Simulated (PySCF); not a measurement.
# NMR parameters of Cu(NH3)(CF3)

Cu(NH3)(CF3), CH3CuF3N.

Bonds: Cu1-N2 1.964 Å, Cu1-C6 1.934 Å, C6-F7 1.361 Å, C6-F8 1.361 Å, C6-F9 1.362 Å. N2 carries H3, H4, H5.

GIAO calculations in PySCF 2.14.0 with density-fitted response routines on the PBE0-D3(BJ)/def2-SVP structure: isolated species, non-relativistic, equivalent atoms averaged; basis pcSseg-1 (pcSseg-2 on Cu).

(1) Give the isotropic shieldings (ppm) with B3LYP, PBE, PBE0.

(2) And the chemical shifts, against references computed in the same way?

(3) Which part of the shielding of Cu1 depends on the functional?

(4) What couplings does PBE/pcJ-1 (pcSseg-1 on Cu) give?

Answers

(1) 
```tsv
atoms	environment	B3LYP	PBE	PBE0
Cu1	Cu bonded to C, N	975	852	1041
F7/F8/F9	fluorine bonded to C	213.7	192.4	220.3
N2	nitrogen bonded to Cu, 3 H	254.9	252.1	259.5
C6	carbon bonded to Cu, 3 F	25.2	24.1	34.0
H3/H4/H5	hydrogen on a nitrogen bonded to Cu	29.93	29.78	29.83
HOMO–LUMO gap (eV)	–	5.20	3.63	5.72
```

(2) 
| atoms | nucleus, reference | B3LYP | PBE | PBE0 |
| --- | --- | --- | --- | --- |
| F7/F8/F9 | ¹⁹F, CFCl3 | -41.8 | -47.6 | -43.1 |
| N2 | ¹⁵N, NH3 | 8.6 | 13.0 | 6.2 |
| C6 | ¹³C, TMS | 154.1 | 155.9 | 150.4 |
| H3/H4/H5 | ¹H, TMS | 1.45 | 1.41 | 1.44 |

(3) Diamagnetic: B3LYP 2406, PBE 2406, PBE0 2406 ppm; paramagnetic: B3LYP -1431, PBE -1554, PBE0 -1366 ppm. The diamagnetic part, set mainly by inner electrons, hardly moves; the paramagnetic part goes with low-lying magnetically allowed excitations and carries the spread.

(4) ¹J(C6,F7) = -451.4, ¹J(N2,H3) = -62.6, ²J(N2,C6) = -22.9, ²J(F7,F8) = -9.9, ²J(H3,H4) = -9.4, ³J(N2,F7) = -7.6 Hz (averaged over equivalent pairs; isotopes ¹³C, ¹⁹F, ¹⁵N, ¹H).

Unscaled 19F shifts against computed CFCl3 carry errors that often reach 10 to 50 ppm. Experimental scales use liquid or dissolved standards, which lie at an offset from isolated NH3 (liquid NH3: subtract about 20 ppm).

Wall time of the runs with 9 atoms in the input: B3LYP/pcSseg-1 Cu:pcSseg-2 NMR shielding, 46 s; PBE/pcSseg-1 Cu:pcSseg-2 NMR shielding, 71 s; PBE0/pcSseg-1 Cu:pcSseg-2 NMR shielding, 76 s; PBE/pcJ-1 Cu:pcSseg-1 indirect spin-spin coupling, 86 s. They ran on one thread of Intel Xeon at 2.5 GHz. This isn't a like-for-like benchmark. The hosts were shared, so the times are rough.
